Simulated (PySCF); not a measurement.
Al(H)(Cl)2(MeCN) (C2H4AlCl2N), SMILES N#CC.[Cl][AlH][Cl] (of its parts, which are bonded in the computed structure), neutral, multiplicity 1. Atoms are numbered in the order given.

```xyz
10

Al     0.6175    -0.8511    -0.1117
H      1.8851    -1.1436    -0.9979
Cl     0.9099    -0.5933     1.9899
Cl    -1.2213    -1.7913    -0.6631
C     -0.5159     3.5015    -1.1668
C     -0.1352     2.1366    -0.8562
N      0.1610     1.0523    -0.6045
H     -1.5603     3.5233    -1.5128
H      0.1374     3.9000    -1.9575
H     -0.4188     4.1258    -0.2658
```

Geometry optimised at B3LYP-D3(BJ)/def2-SVP. The structure was generated by enumeration; whether it is a known compound was not checked.

Level of theory: PySCF with PBE/def2-TZVP.

ESP charges are fitted to the potential on shells at 1.4 to 2.0 van der Waals radii. Atomic charges (e):

| atom | Mulliken | ESP fit |
|---|---|---|
| Al1 | … | 0.50 |
| H2 | -0.12 | -0.19 |
| Cl3 | -0.30 | -0.29 |
| Cl4 | -0.30 | -0.29 |
| C5 | -0.24 | -0.65 |
| C6 | … | 0.52 |
| N7 | … | -0.33 |
| H8 | 0.19 | 0.25 |
| H9 | 0.18 | 0.24 |
| H10 | 0.19 | 0.25 |

Task: What belongs in the gaps? (An estimate is asked for; the answer gives what the named calculation found.)

Result: 
- Al1, Mulliken: 0.33
- C6, Mulliken: -0.06
- N7, Mulliken: 0.14
